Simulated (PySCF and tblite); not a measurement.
C₇H₇N, numbered as in [CH2:1]=[CH:2][c:3]1[cH:4][cH:5][cH:6][cH:7][n:8]1: conformational analysis

Level: CAM-B3LYP-D3(BJ)/def2-TZVP (IEF-PCM, chloroform)//PBE0-D3(BJ)/def2-SVP, thermal terms from GFN2-xTB, symmetry numbers and mirror pairs counted. Conformers within 3 kcal/mol (GFN2-xTB free energy) were kept, 8 at most. GIAO shieldings: wB97X-D/pcSseg-1 (IEF-PCM, chloroform). Couplings: B3LYP/pcSseg-1 with pcJ-1 on H (gas phase; spin-dipole term only for pairs with B, N, F, Si or P). Couplings are for ¹H. Shifts are against TMS (¹H), TMS (¹³C), NH3 (¹⁵N) at the same level; of two unlike H on one atom, a is the less shielded. (PySCF 2.14, tblite 0.8.)

Torsions listed: C1–C2–C3–N8.

| conformer | shape | symmetry | E(GFN2) kcal/mol | E(DFT) kcal/mol | G(298.15 K) kcal/mol | weight % | dipole D |
| --- | --- | --- | --- | --- | --- | --- | --- |
| 1 | 0° | Cs | 0.00 | 0.00 | 0.00 | 64.5 | 2.55 |
| 2 | 180° | Cs | 0.47 | 0.43 | 0.35 | 35.5 | 2.75 |

Weights (%) against temperature:

```tsv
T (K)	1	2	S(mix) cal/mol/K
180	73.9	26.1	1.14
230	68.9	31.1	1.23
298.15	64.5	35.5	1.29
330	63.1	36.9	1.31
400	60.7	39.3	1.33
```

Averaged shifts at 298.15 K. ¹H: 8.74 (H7, 1H), 7.98 (H5, 1H), 7.55 (H4, 1H), 7.33 (H6, 1H), 7.07 (H1a, 1H), 6.93 (H2, 1H), 6.00 (H1b, 1H) ppm. ¹³C: 161.6 (C3), 157.5 (C7), 146.4 (C2), 145.9 (C5), 129.9 (C6), 128.7 (C1), 128.4 (C4) ppm. ¹⁵N: 341.8 (N8) ppm.

Averaged couplings (Hz): ²J(H1b,H1a) 1.9, ³J(H1b,H2) 11.9, ³J(H1a,H2) 18.4, ³J(H4,H5) 8.7, ⁴J(H4,H6) 0.6, ⁵J(H4,H7) 0.8, ³J(H5,H6) 8.2, ⁴J(H5,H7) 1.5, ³J(H6,H7) 5.3.

Coordinates of conformer 1 (Å):

```xyz
15

C    -2.797    0.466    0.134
C    -1.861   -0.411   -0.239
C    -0.416   -0.144   -0.171
C     0.502   -1.122   -0.580
C     1.864   -0.849   -0.503
C     2.271    0.392   -0.021
C     1.282    1.301    0.361
N    -0.016    1.049    0.290
H    -3.861    0.225    0.069
H    -2.502    1.450    0.510
H    -2.148   -1.398   -0.617
H     0.143   -2.085   -0.952
H     2.598   -1.596   -0.815
H     3.328    0.655    0.060
H     1.565    2.289    0.746
```

Coordinates of conformer 2 (Å):

```xyz
15

C     2.793    0.088   -0.127
C     1.749   -0.742   -0.017
C     0.337   -0.372    0.163
C    -0.104    0.960    0.240
C    -1.458    1.213    0.411
C    -2.340    0.137    0.501
C    -1.810   -1.149    0.413
N    -0.516   -1.401    0.250
H     3.805   -0.302   -0.259
H     2.689    1.176   -0.090
H     1.901   -1.825   -0.058
H     0.607    1.784    0.167
H    -1.824    2.241    0.474
H    -3.413    0.288    0.635
H    -2.469   -2.022    0.479
```

Unscaled ¹⁵N shifts at such levels can be off by tens of ppm; differences between conformers or isomers are more reliable. Shifts are unscaled: against experiment ¹³C can be off by 15 ppm or more and ¹H by 0.8 ppm.

Search and properties took 2.5 min on 1 thread of Arm Neoverse V1 (shared host) (rough), launched as `OMP_NUM_THREADS=1 python ens_run.py task.json out`.


¹⁵N shifts are against a computed isolated NH3 molecule, about 20 ppm from the liquid.